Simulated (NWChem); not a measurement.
Molecule: CH$_{5}$AlCl$_{2}$O; SMILES of its parts O.[CH3][Al]([Cl])[Cl]

```xyz
10

Al    -0.3609    -0.1213     0.0000
Cl     0.7904    -0.3413     1.7999
Cl     0.7904    -0.3413    -1.7999
C     -2.2314    -0.6228     0.0000
H     -2.7561    -0.2447     0.8921
H     -2.7561    -0.2447    -0.8921
H     -2.3370    -1.7201     0.0000
O     -0.2003     1.8655     0.0000
H      0.3298     2.1007    -0.7798
H      0.3298     2.1007     0.7798
```
Atoms are numbered in this order, from 1.

Program: NWChem. Pople sets run with spherical d functions. Structure relaxed at the PBE0/def2-SVP level. Vertical excitations in the gas phase; the lowest state need not have the same character in each row.

For level BHandHLYP/6-31+G*, full TDDFT:

```
Quantity                                  Result
----------------------------------------  ------
lowest excitation, singlet (eV)             7.09
oscillator strength of that lowest state   0.131
orbital gap (eV)                            9.03
```

### Question
How do the values read with level B3LYP/6-31+G*, full TDDFT instead?

### Answer
The lowest excitation, singlet (eV) is 6.05, the oscillator strength of that lowest state comes out as 0.072 and the orbital gap (eV) comes out as 6.77.
